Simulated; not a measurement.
`CC(O)[SeH]` + `[CH2]1[CH2][GeH2]1` → `[SeH][CH]1[CH2][GeH2]1` + `CCO`  (formal exchange of groups at the Se–C bond)

Computed with an electronic-structure code on PBE0-D4/def2-TZVP structures; ΔE is electronic, products minus reactants. CBS: MP2 limit from def2 TZ/QZ plus the TZ coupled-cluster correction, frozen cores. DFT in def2-TZVPP. B3LYP here is the variant with VWN-RPA as its local correlation; programs differ in this. For Ge, Se outer-core shells are correlated without core-valence functions, which leaves a few kJ/mol of doubt a bond. Scalar relativity is left out up to krypton. Each species was taken in one conformer, which may not be the lowest.

`CC(O)[SeH]`:

Z-matrix (Å, degrees):
```
C
C 1 1.511
H 1 1.090 2 111.1
H 1 1.097 2 110.0 3 119.7
H 1 1.092 2 110.5 3 -120.9
O 2 1.406 1 112.3 3 -179.7
Se 2 1.956 1 112.6 3 57.8
H 2 1.098 1 110.2 3 -55.7
H 6 0.963 2 107.9 1 46.9
H 7 1.469 2 94.2 1 53.8
```

`[CH2]1[CH2][GeH2]1`:

```xyz
9

C     0.436   -0.551   -0.688
C    -0.126    0.851   -0.476
Ge   -0.291   -0.282    1.094
H    -0.109   -1.202   -1.362
H     1.512   -0.640   -0.785
H     0.587    1.666   -0.437
H    -1.033    1.104   -1.013
H    -1.654   -0.878    1.419
H     0.678   -0.068    2.248
```

`[SeH][CH]1[CH2][GeH2]1`:

```xyz
10

Se   -1.447   -0.510    1.653
C    -0.682   -0.271   -0.100
C     0.658   -0.970   -0.322
Ge    0.790    0.963   -0.419
H    -1.996    0.846    1.790
H    -1.404   -0.398   -0.899
H     0.757   -1.554   -1.231
H     1.110   -1.441    0.544
H     1.345    1.718    0.777
H     0.869    1.617   -1.793
```

`CCO`:

```xyz
9

C    -0.449    0.574   -0.550
C     0.237   -0.628    0.061
O     1.128   -0.282    1.102
H    -1.091    0.273   -1.383
H     0.287    1.290   -0.921
H    -1.080    1.083    0.186
H     0.849   -1.136   -0.689
H    -0.510   -1.353    0.412
H     0.630    0.180    1.781
```

Question: Is it downhill or uphill in electronic energy at CCSD(T)/CBS, and by how much? (An estimate is asked.)

Answer: the program gave: Nearly level: ΔE = -2.5 kJ/mol.

Question: What do these levels give: PBE-D4, r2SCAN-D4, B3LYP-D4, ωB97X-V, ωB97M-V, r2SCAN, SCS-MP2/def2-TZVPP, CCSD/def2-TZVPP, CCSD(T)/def2-TZVPP, MP2/def2-QZVPP, SCS-MP2/def2-QZVPP, CCSD/CBS(def2)? (Estimate.)

Answer: the program gave: PBE-D4 -0.6, r2SCAN-D4 0.8, B3LYP-D4 -2.7, ωB97X-V -1.8, ωB97M-V -0.6, r2SCAN 0.9, SCS-MP2/def2-TZVPP -5.9, CCSD/def2-TZVPP -3.4, CCSD(T)/def2-TZVPP -2.9, MP2/def2-QZVPP -5.1, SCS-MP2/def2-QZVPP -5.9, CCSD/CBS(def2) -3.0 kJ/mol.

Largest T1 diagnostic among the species: 0.011.

Wall times of runs on species here (9 to 10 atoms): PBE-D4/def2-TZVPP single point (4 runs), 1.9 to 3 s each on 2 to 4 threads; B3LYP-D4/def2-TZVPP single point (4 runs), 2.5 to 6.5 s each on 2 to 4 threads; wB97X-V/def2-TZVPP single point (4 runs), 5.5 to 11 s each on 2 to 4 threads; wB97M-V/def2-TZVPP single point (4 runs), 7 to 16 s each on 2 to 4 threads; PBE0-D4/def2-TZVP relaxation (4 runs), 14 to 38 s each on 2 to 4 threads; PBE0-D4/def2-TZVP vibrational analysis (2 runs), 63 s to 2.1 min each on 2 threads. They ran on Arm Neoverse V1 or Arm Neoverse V2 (where recorded). Some hosts were shared with other jobs. The program was a development build.
